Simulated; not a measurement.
One composition, many first guesses: CH10Si4, drawn as [SiH3][Si@@H]1C[SiH2][SiH2]1. Multiplicity 1 throughout.

Atoms are numbered as in this geometry, which each start damages in one way:

```xyz
15

Si     2.3541    -0.5196    -0.3187
Si     0.5509     0.1403     0.8190
C     -0.8752    -1.0646     0.6028
Si    -2.0530     0.0054    -0.3983
Si    -0.5854     1.6659    -0.3161
H      2.9319    -1.7072     0.3274
H      1.9586    -0.8499    -1.6958
H      3.3439     0.5674    -0.3375
H      0.7892     0.5046     2.2231
H     -1.3189    -1.3354     1.5827
H     -0.5631    -1.9612     0.0290
H     -3.2832     0.3108     0.3463
H     -2.2312    -0.5095    -1.7637
H      0.0154     1.9668    -1.6238
H     -1.0342     2.7861     0.5236
```
Charge 0, spin multiplicity 1.

The numbers are results of PBE0/def2-TZVP, restricted, not measurements.

```csv
,start,first stationary point,final structure,point group,ΔE (kcal/mol)
A,bond Si4-H13 stretched by 0.5 A,minimum,same bonds,C1,7.9
B,all coordinates scaled by 1.20,minimum,same bonds,C1,7.9
C,"every atom displaced at random, sigma 0.30 A",minimum,same bonds,C1,7.9
D,all coordinates scaled by 0.85,minimum,same bonds,C1,7.9
E,positions of Si1 and C3 exchanged,minimum,C[SiH]1[SiH2][SiH2][SiH2]1,Cs,0.0
F,positions of Si2 and C3 exchanged,minimum,[SiH3]C1[SiH2][SiH2][SiH2]1,Cs,8.4
G,"every atom displaced at random, sigma 0.10 A",minimum,same bonds,C1,7.9
```

ΔE is the electronic energy of the final structure above the lowest one found. Bonds are judged by distance (1.2 times the sum of covalent radii, 1.32 for bridging hydrogen, 1.5 where pieces are held stiffly; atoms across a flat four-ring of two O, N, S or halogen bridges, and doubly bridged s-block atoms, are not joined). These are local relaxations, not a global search.
